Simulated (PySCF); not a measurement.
**Partial charges of `C/C=C/C[SiH2][SiH2]NC`**

C5H15NSi2.
Cartesian coordinates in Å at the GFN2-xTB level; atoms count from 1:
```xyz
23
C5H15NSi2 angstrom
C      3.5734    1.0375    0.1298
C      2.5641    0.1217   -0.4804
C      2.0533   -0.9442    0.1163
C      1.0078   -1.8247   -0.4647
Si    -0.7048   -1.3767    0.2692
Si    -1.1779    0.8174   -0.2720
N     -2.6307    1.2554    0.5456
C     -3.8664    0.5196    0.4412
H      3.8410    0.7090    1.1317
H      4.4768    1.0751   -0.4798
H      3.1743    2.0508    0.1884
H      2.2471    0.3780   -1.4840
H      2.3685   -1.1971    1.1212
H      1.2379   -2.8686   -0.2521
H      0.9773   -1.7078   -1.5487
H     -0.6417   -1.6706    1.7108
H     -1.6469   -2.3807   -0.2660
H     -1.2393    1.0180   -1.7402
H     -0.2393    1.8269    0.2318
H     -2.8063    2.2412    0.6714
H     -4.4427    0.7883   -0.4524
H     -4.4899    0.7026    1.3193
H     -3.6402   -0.5441    0.3927
```

Density: PBE0/pcSseg-1 (PySCF); schemes: Mulliken, IAO, Hirshfeld and ESP-fitted. Geometry: GFN2-xTB, one conformer, isolated molecule.

Problem. Which atoms carry the lowest charge in the Mulliken, IAO, Hirshfeld and ESP-fitted schemes?

Solution. All schemes agree: Mulliken N7 (-0.682); IAO N7 (-0.671); Hirshfeld N7 (-0.249); ESP-fitted N7 (-0.748).

Problem. At which atom do the 4 schemes differ most?

Solution. At N7: from -0.748 (ESP-fitted) to -0.249 e (Hirshfeld), 0.499 e apart.

Problem. Give the atomic charges in each scheme.

Solution. In e:

```json
{"atom": "C1", "environment": "allylic carbon", "Mulliken": "-0.213", "IAO": "-0.421", "Hirshfeld": "-0.117", "ESP-fitted": "-0.484"}
{"atom": "C2", "environment": "alkene CH carbon", "Mulliken": "-0.223", "IAO": "-0.157", "Hirshfeld": "-0.048", "ESP-fitted": "-0.008"}
{"atom": "C3", "environment": "alkene CH carbon", "Mulliken": "-0.193", "IAO": "-0.151", "Hirshfeld": "-0.052", "ESP-fitted": "-0.218"}
{"atom": "C4", "environment": "sp3 carbon bound to silicon", "Mulliken": "-0.455", "IAO": "-0.518", "Hirshfeld": "-0.157", "ESP-fitted": "-0.499"}
{"atom": "Si5", "environment": "SiH2 silicon", "Mulliken": "+0.287", "IAO": "+0.431", "Hirshfeld": "+0.241", "ESP-fitted": "+0.342"}
{"atom": "Si6", "environment": "SiH2 silicon", "Mulliken": "+0.501", "IAO": "+0.604", "Hirshfeld": "+0.270", "ESP-fitted": "+0.425"}
{"atom": "N7", "environment": "silicon-bound nitrogen", "Mulliken": "-0.682", "IAO": "-0.671", "Hirshfeld": "-0.249", "ESP-fitted": "-0.748"}
{"atom": "C8", "environment": "N-methyl carbon", "Mulliken": "-0.100", "IAO": "-0.294", "Hirshfeld": "-0.070", "ESP-fitted": "-0.013"}
{"atom": "H9", "environment": "methyl hydrogen", "Mulliken": "+0.109", "IAO": "+0.143", "Hirshfeld": "+0.044", "ESP-fitted": "+0.135"}
{"atom": "H10", "environment": "methyl hydrogen", "Mulliken": "+0.122", "IAO": "+0.148", "Hirshfeld": "+0.044", "ESP-fitted": "+0.142"}
{"atom": "H11", "environment": "methyl hydrogen", "Mulliken": "+0.123", "IAO": "+0.148", "Hirshfeld": "+0.043", "ESP-fitted": "+0.147"}
{"atom": "H12", "environment": "vinylic hydrogen", "Mulliken": "+0.093", "IAO": "+0.132", "Hirshfeld": "+0.040", "ESP-fitted": "+0.122"}
{"atom": "H13", "environment": "vinylic hydrogen", "Mulliken": "+0.101", "IAO": "+0.136", "Hirshfeld": "+0.041", "ESP-fitted": "+0.182"}
{"atom": "H14", "environment": "methylene hydrogen", "Mulliken": "+0.154", "IAO": "+0.155", "Hirshfeld": "+0.043", "ESP-fitted": "+0.185"}
{"atom": "H15", "environment": "methylene hydrogen", "Mulliken": "+0.144", "IAO": "+0.147", "Hirshfeld": "+0.041", "ESP-fitted": "+0.150"}
{"atom": "H16", "environment": "Si–H hydrogen", "Mulliken": "-0.044", "IAO": "-0.104", "Hirshfeld": "-0.078", "ESP-fitted": "-0.088"}
{"atom": "H17", "environment": "Si–H hydrogen", "Mulliken": "-0.062", "IAO": "-0.110", "Hirshfeld": "-0.083", "ESP-fitted": "-0.103"}
{"atom": "H18", "environment": "Si–H hydrogen", "Mulliken": "-0.107", "IAO": "-0.158", "Hirshfeld": "-0.100", "ESP-fitted": "-0.122"}
{"atom": "H19", "environment": "Si–H hydrogen", "Mulliken": "-0.084", "IAO": "-0.112", "Hirshfeld": "-0.081", "ESP-fitted": "-0.105"}
{"atom": "H20", "environment": "N–H hydrogen", "Mulliken": "+0.195", "IAO": "+0.254", "Hirshfeld": "+0.114", "ESP-fitted": "+0.377"}
{"atom": "H21", "environment": "methyl hydrogen", "Mulliken": "+0.101", "IAO": "+0.120", "Hirshfeld": "+0.032", "ESP-fitted": "+0.056"}
{"atom": "H22", "environment": "methyl hydrogen", "Mulliken": "+0.115", "IAO": "+0.141", "Hirshfeld": "+0.042", "ESP-fitted": "+0.065"}
{"atom": "H23", "environment": "methyl hydrogen", "Mulliken": "+0.116", "IAO": "+0.138", "Hirshfeld": "+0.040", "ESP-fitted": "+0.058"}
```

Mean size of the charges over all atoms: IAO 0.234 e, ESP-fitted 0.208 e, Mulliken 0.188 e, Hirshfeld 0.090 e. Each set sums to the total charge, 0, to within 0.001 e. The Mulliken scheme gives each basis function's population to the atom it is centred on and halves the overlap population of two atoms between them. The IAO scheme counts the electrons in orthogonalised intrinsic atomic orbitals, a minimal basis polarised so that it spans the occupied orbitals exactly.

Problem. How closely do the schemes follow one another over all atoms?

Solution. Correlation coefficient and root-mean-square difference: Mulliken with IAO 0.97, 0.079 e; IAO with Hirshfeld 0.96, 0.180 e; IAO with ESP-fitted 0.95, 0.091 e; Mulliken with ESP-fitted 0.94, 0.093 e; Mulliken with Hirshfeld 0.93, 0.142 e; Hirshfeld with ESP-fitted 0.91, 0.178 e.

Problem. How many electrons does the Hirshfeld scheme count on C3?

Solution. Z − q = 6 − (-0.052) = 6.052.

Problem. Sum the charges by element, for elements with more than one atom.

Solution. 
```json
{"element": "C", "atoms": "5", "Mulliken": "-1.183", "IAO": "-1.541", "Hirshfeld": "-0.444", "ESP-fitted": "-1.223"}
{"element": "Si", "atoms": "2", "Mulliken": "+0.788", "IAO": "+1.035", "Hirshfeld": "+0.512", "ESP-fitted": "+0.767"}
{"element": "H", "atoms": "15", "Mulliken": "+1.077", "IAO": "+1.177", "Hirshfeld": "+0.182", "ESP-fitted": "+1.204"}
```

Cost: the PBE0/pcSseg-1 NMR shielding run behind this (23 atoms in its input) took 70 s (wall time) on one thread (processor not recorded).
